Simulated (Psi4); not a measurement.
C3H12InN, charge +1, doublet, at a GFN2-xTB geometry (such geometries of metal compounds can be far from the true shape) (a state made from the parent by changing its charge; the spin is typed, not shown lowest) (core potentials on In); B3LYP/def2-SV(P) (Psi4 1.11).

The Psi4 input:
```
memory 2 GB

molecule mol {
1 2
  In   -0.232940    0.000245    0.042429
  C     0.350240    2.266150    0.211383
  H     1.432643    2.315364    0.193711
  H    -0.077773    2.636921    1.135532
  H    -0.113999    2.694446   -0.669289
  C     0.827457   -0.305500    2.108164
  H     1.772623    0.224100    2.084912
  H     0.937647   -1.382887    2.158513
  H     0.146004    0.080509    2.857402
  C    -1.838399   -1.047188   -1.084933
  H    -2.809173   -0.755940   -0.689668
  H    -1.700592   -2.121355   -0.973157
  H    -1.764598   -0.762387   -2.133346
  N     1.669642   -0.801402   -1.279846
  H     1.571945   -1.797835   -1.470195
  H     2.577674   -0.674998   -0.835820
  H     1.718356   -0.338910   -2.186376
}

set basis def2-sv(p)
set reference uks

energy('b3lyp')
print_variables()
```

Output, abridged:

```
   => Loading Basis Set <=

    Name: DEF2-SV(P)
    Role: ORBITAL
    Keyword: BASIS

    !!!  WARNING: ECP capability is in beta. Please check occupations closely.  !!!

         ---------------------------------------------------------
                                   SCF
               by Justin Turney, Rob Parrish, Andy Simmonett
                          and Daniel G. A. Smith
                              UKS Reference
         ---------------------------------------------------------

  ==> Geometry <==

    Molecular point group: c1
    Full point group: C1

    Geometry (in Angstrom), charge = 1, multiplicity = 2:

       Center              X                  Y                   Z               Mass
    ------------   -----------------  -----------------  -----------------  -----------------
         IN          -0.190034129171     0.000891620132     0.035440697431   114.903878776000
         C            0.393145870829     2.266796620132     0.204394697431    12.000000000000
         H            1.475548870829     2.316010620132     0.186722697431     1.007825032230
         H           -0.034867129171     2.637567620132     1.128543697431     1.007825032230
         H           -0.071093129171     2.695092620132    -0.676277302569     1.007825032230
         C            0.870362870829    -0.304853379868     2.101175697431    12.000000000000
         H            1.815528870829     0.224746620132     2.077923697431     1.007825032230
         H            0.980552870829    -1.382240379868     2.151524697431     1.007825032230
         H            0.188909870829     0.081155620132     2.850413697431     1.007825032230
         C           -1.795493129171    -1.046541379868    -1.091921302569    12.000000000000
         H           -2.766267129171    -0.755293379868    -0.696656302569     1.007825032230
         H           -1.657686129171    -2.120708379868    -0.980145302569     1.007825032230
         H           -1.721692129171    -0.761740379868    -2.140334302569     1.007825032230
         N            1.712547870829    -0.800755379868    -1.286834302569    14.003074004430
         H            1.614850870829    -1.797188379868    -1.477183302569     1.007825032230
         H            2.620579870829    -0.674351379868    -0.842808302569     1.007825032230
         H            1.761261870829    -0.338263379868    -2.193364302569     1.007825032230

  Running in c1 symmetry.

[...]
      Ntotal   =   56.9999975976 ; deviation = -2.402e-06

   @Spin Contamination Metric:   1.835423656E-02
   @S^2 Expected:                7.500000000E-01
   @S^2 Observed:                7.683542366E-01
   @S   Expected:                5.000000000E-01
   @S   Observed:                5.000000000E-01

    Orbital Energies [Eh]
    ---------------------

    Alpha Occupied:

[...]
    Alpha Virtual:

[...]
    Beta Occupied:

[...]
      28A     -0.412745

    Beta Virtual:

[...]
    Final Occupation by Irrep:
              A
    DOCC [    28 ]
    SOCC [     1 ]
    NA   [    29 ]
    NB   [    28 ]

  @DF-UKS Final Energy:  -366.04797532242441

   => Energetics <=

    Nuclear Repulsion Energy =            276.0247303608181824
    One-Electron Energy =               -1109.1914862253443061
    Two-Electron Energy =                 502.8629445405184697
    DFT Exchange-Correlation Energy =     -35.7441639984167949
    Empirical Dispersion Energy =           0.0000000000000000
    VV10 Nonlocal Energy =                  0.0000000000000000
    Total Energy =                       -366.0479753224244064

  UHF NO Occupations:
  HONO-2 :   27  A 1.9997863
  HONO-1 :   28  A 1.9916338
  HONO-0 :   29  A 1.0000000
  LUNO+0 :   30  A 0.0083662
  LUNO+1 :   31  A 0.0002137
  LUNO+2 :   32  A 0.0001835
  LUNO+3 :   33  A 0.0001659

Computation Completed

Properties will be evaluated at   0.000000,   0.000000,   0.000000 [a0]

Properties computed using the SCF density matrix

 Multipole Moments:

 ------------------------------------------------------------------------------------
     Multipole            Electronic (a.u.)      Nuclear  (a.u.)        Total (a.u.)
 ------------------------------------------------------------------------------------

 L = 1.  Multiply by 2.5417464519 to convert [e a0] to [Debye]
 Dipole X            :        -15.5588970           17.0280188            1.4691218
 Dipole Y            :         -0.2426097            0.0578917           -0.1847180
 Dipole Z            :          2.5138237           -3.0109603           -0.4971366
 Magnitude           :                                                    1.5619169

 ------------------------------------------------------------------------------------

  Variable Map:
  ----------------------------------------------------------------------------
[...]
  Array Variable Map:
  ----------------------------------------------------------------------------
[...]
[...]
```
